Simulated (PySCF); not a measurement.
# Nuclear repulsion and electron count by hand

System: acetylene (C2H2), singlet, at a GFN2-xTB geometry. Level: PBE0/def2-SVP in PySCF. Sums are taken with unrounded values, so a last digit can differ.

Coordinates (Å):

```
atom        x        y         z
----  -------  -------  --------
C1    0.00000  0.00000  -0.59686
C2    0.00000  0.00000   0.59686
H3    0.00000  0.00000   1.64657
H4    0.00000  0.00000  -1.64657
```

### Question
Work out the nuclear repulsion energy and the numbers of alpha and beta electrons.

### Answer
In atomic units each pair adds Z_i Z_j / r_ij, with r in bohr (1 bohr = 0.529177 Å).
| pair | r (Å) | r (bohr) | Z_i Z_j | term (Eh) |
|---|---|---|---|---|
| C1-C2 | 1.1937 | 2.2558 | 36 | 15.9588 |
| C1-H3 | 2.2434 | 4.2395 | 6 | 1.4153 |
| C1-H4 | 1.0497 | 1.9837 | 6 | 3.0247 |
| C2-H3 | 1.0497 | 1.9837 | 6 | 3.0247 |
| C2-H4 | 2.2434 | 4.2395 | 6 | 1.4153 |
| H3-H4 | 3.2931 | 6.2232 | 1 | 0.1607 |
The sum is 24.9994 Eh; PySCF gives 24.9994 Eh. The atomic numbers add up to 14, so at charge +0 there are 14 electrons; multiplicity 1 means 0 unpaired, so 7 alpha and 7 beta.
